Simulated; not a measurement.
Coupled-cluster diagnostics for the cluster B8C2.

Geometry of the singlet (PBE0-D4/def2-SVP):

```csv
atom,x (Å),y (Å),z (Å)
B1,-0.0195,-0.6101,0.3543
B2,0.1400,2.5105,-1.5940
B3,-0.3513,2.0037,-0.2155
B4,-0.7809,-0.2533,1.9025
B5,-0.3425,-1.7273,1.6550
B6,-0.6771,1.0050,1.0272
B7,0.3482,-2.3295,0.3896
B8,0.7511,-1.5519,-0.9201
C9,0.3840,1.1407,-1.4511
C10,0.5477,-0.1879,-1.1478
```

Correlated methods freeze 10 core orbitals. Another isomer (singlet) lies 1.14 eV lower at PBE0-D4/def2-TZVP; other spin states weren't run for this one.

(1) Estimate the CCSD(T) correlation energy, the shares of MP2 and (T), T1 and the reference's ⟨S²⟩ for: charge 0, singlet, own geometry in def2-SVP; and the rough time on 4 threads of Arm Neoverse V1 on a shared host.

## Answers

(1) 
```csv
state,basis,correlation (eV),MP2 share (%),(T) share (%),T1,⟨S²⟩ (pure),wall time,remarks
"charge 0, singlet, own geometry",def2-SVP,-27.151,92.0,7.2,0.021,0.00 (0.00),19 s,"large T1 (0.021), restricted SCF unstable"
```
Customary marks for T1 are 0.02 (closed shells), 0.045 (open shells) and about 0.05 (3d metals). T1 exceeds 0.02 in 1 of 1 rows and 0.045 in 0; the higher it lies, the less the single-reference result can be trusted.
